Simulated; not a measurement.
C$_{2}$H$_{5}$AlClF, relaxed with RKS PBE0-D4/def2-TZVP from a PBE-D4/def2-SVP geometry. The force threshold is 0.005 eV/Å; the program also tests the step.

Charge 0, multiplicity 1. The bonds changed during the relaxation, so this is another structure than the one it started from.

Start:

```xyz
10

C    -0.235   -1.121   -0.896
C    -0.505    0.156   -0.177
F    -1.781    0.519   -0.306
Al    0.775    1.340    0.851
Cl   -0.270   -0.387    2.005
H     0.761   -1.523   -0.639
H    -1.023   -1.882   -0.725
H    -0.239   -0.869   -1.981
H     2.316    0.997    0.605
H     0.201    2.770    1.263
```

**Question.** How much energy does the relaxation release, and in how many steps? (Best estimate.)

**Answer.** The program gave: 1.01 kcal/mol, in 11 steps, 2 of them rejected.

**Question.** Which bonds change most? (Best estimate.)

**Answer.** Computed: C2–Cl5 from 2.260 to 2.093 Å; C2–Al4 from 2.024 to 1.996 Å; C1–H8 from 1.114 to 1.096 Å; C1–H7 from 1.109 to 1.092 Å.

**Question.** Give the relaxed structure. (An estimate is asked.)

**Answer.** Computed: 
```xyz
10

C    -0.225   -1.111   -0.879
C    -0.506    0.138   -0.127
F    -1.782    0.495   -0.276
Al    0.777    1.351    0.805
Cl   -0.331   -0.384    1.892
H     0.765   -1.494   -0.638
H    -0.982   -1.879   -0.704
H    -0.244   -0.843   -1.941
H     2.300    0.969    0.603
H     0.230    2.759    1.265
```

Wall-clock times of runs on this molecule (10 atoms): PBE0-D4/def2-SVP single point, 1.1 s; PBE0-D4/def2-TZVP relaxation, 44 s; PBE0-D4/def2-TZVP vibrational analysis, 2.4 min. They ran on 4 threads of Arm Neoverse V1. The hosts were shared, so the times are rough. The program was a development build.
